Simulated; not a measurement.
Born–Oppenheimer molecular dynamics of ClH$_{5}$SSn (8 atoms, charge 0, multiplicity 1). It starts at the highest image of a converged band. Of that band: The profile has 2 maxima (images 1, 4) with wells between them (image 3): this band takes more than one step, which may be the mechanism or a detour left from its start path. Neighbouring images differ by up to 1.6 eV, so the band resolves the path poorly. A vibrational analysis at the climbing image gives one clearly imaginary mode, 1183i cm⁻¹: a first-order saddle point.

Computed with an electronic-structure code, RKS r2SCANh-D4/def2-SVP.

* ensemble: NVE (velocity Verlet)
* time step: 0.5 fs
* steps asked: 143
* starting velocities drawn for: 300 K
* seed: 10772

Frames 1 fs apart, positions in Å, forces in eV/Å.

Velocities at 35 fs (Å/ps):

```
Sn 0.09 -3.08 -1.26
H -17.98 21.83 -8.83
H 26.96 -9.32 0.14
Cl -0.62 4.12 1.95
H 3.21 -2.99 -3.76
S 1.13 5.00 3.45
H -13.62 5.95 0.73
H -23.49 43.29 -17.68
```

```xyz
8
Properties=species:S:1:pos:R:3:forces:R:3 time_fs=35 energy_less_start_eV=-0.183 T=535
Sn 0.074 0.219 -0.033 -0.48 -1.05 -1.62
H 0.674 -0.726 1.255 0.24 -0.04 0.45
H 1.216 0.172 -1.298 0.43 -0.24 0.20
Cl -0.926 2.023 -1.370 0.08 0.78 0.69
H -1.386 -0.585 -0.401 -0.10 -0.35 0.21
S 0.429 2.058 2.019 0.78 1.39 0.12
H 1.556 2.662 1.505 -0.74 -0.14 0.07
H 1.191 1.559 3.022 -0.20 -0.36 -0.12
8
Properties=species:S:1:pos:R:3:forces:R:3 time_fs=36 energy_less_start_eV=-0.180 T=531
Sn 0.074 0.216 -0.035 -0.43 -0.84 -2.02
H 0.657 -0.704 1.249 0.35 -0.21 0.70
H 1.245 0.162 -1.297 0.23 -0.22 0.35
Cl -0.927 2.027 -1.368 0.13 0.71 0.72
H -1.383 -0.589 -0.404 -0.11 -0.35 0.17
S 0.430 2.063 2.023 -0.16 1.73 -0.67
H 1.539 2.667 1.506 -0.49 0.01 -0.05
H 1.168 1.600 3.005 0.48 -0.82 0.79
8
Properties=species:S:1:pos:R:3:forces:R:3 time_fs=37 energy_less_start_eV=-0.145 T=488
Sn 0.074 0.213 -0.036 -0.38 -0.70 -2.33
H 0.644 -0.685 1.249 0.42 -0.33 0.87
H 1.276 0.149 -1.292 0.04 -0.18 0.48
Cl -0.928 2.032 -1.366 0.18 0.62 0.76
H -1.382 -0.597 -0.405 -0.10 -0.34 0.14
S 0.431 2.069 2.026 -1.12 1.91 -1.32
H 1.518 2.673 1.506 -0.13 0.20 -0.20
H 1.149 1.633 2.995 1.08 -1.18 1.60
8
Properties=species:S:1:pos:R:3:forces:R:3 time_fs=38 energy_less_start_eV=-0.143 T=486
Sn 0.074 0.209 -0.038 -0.32 -0.64 -2.48
H 0.635 -0.669 1.258 0.44 -0.38 0.93
H 1.307 0.135 -1.283 -0.12 -0.15 0.57
Cl -0.928 2.037 -1.364 0.23 0.53 0.79
H -1.381 -0.609 -0.405 -0.06 -0.31 0.12
S 0.432 2.075 2.029 -1.72 1.80 -1.43
H 1.495 2.680 1.505 0.26 0.40 -0.35
H 1.140 1.655 3.001 1.29 -1.25 1.85
8
Properties=species:S:1:pos:R:3:forces:R:3 time_fs=39 energy_less_start_eV=-0.207 T=567
Sn 0.074 0.206 -0.040 -0.25 -0.68 -2.45
H 0.630 -0.656 1.275 0.39 -0.34 0.85
H 1.338 0.119 -1.268 -0.25 -0.11 0.62
Cl -0.929 2.041 -1.361 0.27 0.44 0.82
H -1.381 -0.623 -0.403 0.00 -0.26 0.10
S 0.433 2.082 2.031 -1.72 1.42 -0.87
H 1.475 2.692 1.500 0.55 0.54 -0.45
H 1.143 1.666 3.023 1.00 -1.01 1.37
8
Properties=species:S:1:pos:R:3:forces:R:3 time_fs=40 energy_less_start_eV=-0.296 T=681
Sn 0.074 0.203 -0.042 -0.17 -0.78 -2.24
H 0.628 -0.646 1.300 0.30 -0.25 0.65
H 1.366 0.102 -1.248 -0.34 -0.07 0.62
Cl -0.929 2.046 -1.358 0.32 0.35 0.84
H -1.381 -0.639 -0.401 0.07 -0.21 0.09
S 0.432 2.089 2.034 -1.24 0.97 0.01
H 1.460 2.708 1.491 0.66 0.57 -0.43
H 1.155 1.667 3.059 0.42 -0.58 0.45
8
Properties=species:S:1:pos:R:3:forces:R:3 time_fs=41 energy_less_start_eV=-0.355 T=757
Sn 0.074 0.199 -0.044 -0.10 -0.92 -1.90
H 0.630 -0.639 1.332 0.17 -0.11 0.37
H 1.390 0.085 -1.221 -0.39 -0.04 0.58
Cl -0.929 2.051 -1.355 0.36 0.26 0.86
H -1.380 -0.658 -0.398 0.14 -0.15 0.08
S 0.432 2.097 2.036 -0.56 0.66 0.78
H 1.451 2.730 1.478 0.54 0.45 -0.28
H 1.172 1.662 3.098 -0.15 -0.15 -0.49
8
Properties=species:S:1:pos:R:3:forces:R:3 time_fs=42 energy_less_start_eV=-0.368 T=775
Sn 0.074 0.196 -0.046 -0.06 -1.05 -1.50
H 0.632 -0.633 1.367 0.03 0.02 0.07
H 1.411 0.067 -1.189 -0.38 -0.01 0.50
Cl -0.929 2.056 -1.352 0.39 0.17 0.87
H -1.378 -0.678 -0.394 0.20 -0.09 0.07
S 0.431 2.104 2.038 0.12 0.56 1.22
H 1.447 2.756 1.462 0.26 0.24 -0.05
H 1.187 1.656 3.134 -0.56 0.17 -1.19
8
Properties=species:S:1:pos:R:3:forces:R:3 time_fs=43 energy_less_start_eV=-0.358 T=761
Sn 0.074 0.192 -0.049 -0.06 -1.16 -1.07
H 0.636 -0.627 1.403 -0.10 0.14 -0.21
H 1.429 0.049 -1.153 -0.34 0.02 0.38
Cl -0.930 2.061 -1.348 0.43 0.08 0.89
H -1.374 -0.699 -0.389 0.25 -0.04 0.06
S 0.431 2.112 2.041 0.65 0.61 1.34
H 1.445 2.784 1.446 -0.06 -0.01 0.21
H 1.197 1.651 3.158 -0.77 0.37 -1.59
8
Properties=species:S:1:pos:R:3:forces:R:3 time_fs=44 energy_less_start_eV=-0.351 T=753
Sn 0.074 0.189 -0.052 -0.11 -1.22 -0.65
H 0.638 -0.620 1.437 -0.21 0.22 -0.45
H 1.443 0.031 -1.112 -0.24 0.04 0.23
Cl -0.930 2.066 -1.344 0.46 -0.01 0.90
H -1.367 -0.721 -0.384 0.28 0.01 0.04
S 0.430 2.120 2.044 0.97 0.73 1.23
H 1.443 2.812 1.432 -0.33 -0.24 0.44
H 1.200 1.650 3.167 -0.81 0.46 -1.74
8
Properties=species:S:1:pos:R:3:forces:R:3 time_fs=45 energy_less_start_eV=-0.369 T=777
Sn 0.074 0.185 -0.054 -0.19 -1.23 -0.27
H 0.638 -0.610 1.466 -0.30 0.28 -0.62
H 1.455 0.014 -1.069 -0.12 0.06 0.06
Cl -0.929 2.071 -1.340 0.49 -0.10 0.91
H -1.358 -0.742 -0.378 0.28 0.04 0.01
S 0.430 2.129 2.048 1.02 0.89 0.94
H 1.438 2.838 1.422 -0.49 -0.39 0.60
H 1.194 1.653 3.159 -0.69 0.44 -1.63
8
Properties=species:S:1:pos:R:3:forces:R:3 time_fs=46 energy_less_start_eV=-0.412 T=831
Sn 0.074 0.181 -0.057 -0.29 -1.19 0.05
H 0.636 -0.598 1.490 -0.36 0.31 -0.73
H 1.465 -0.003 -1.026 0.03 0.07 -0.12
Cl -0.929 2.076 -1.336 0.52 -0.19 0.91
H -1.347 -0.763 -0.373 0.26 0.06 -0.02
S 0.430 2.137 2.051 0.77 1.08 0.49
H 1.429 2.860 1.418 -0.53 -0.45 0.67
H 1.183 1.660 3.136 -0.40 0.31 -1.26
```

Of the whole run (72 fs, mean temperature of the second half 1097 K): The conserved energy stayed within 0.14 meV per atom of its start (net change -0.064 meV per atom), so the integration is sound. The kinetic energy rose, since the run started high on the potential surface and went downhill. It ends in pieces (ClH3Sn + H2S), so much of that is their flight and rotation, not heat. A run of 0.071 ps of so small a system gives no equilibrium averages. The orbitals stay closed-shell, which can raise the energy where a bond breaks towards radicals; this wasn't checked here.

Time of the run: 8.7 min on 2 threads of Arm Neoverse V2, with other jobs on the host, peak memory 0.21 GiB.
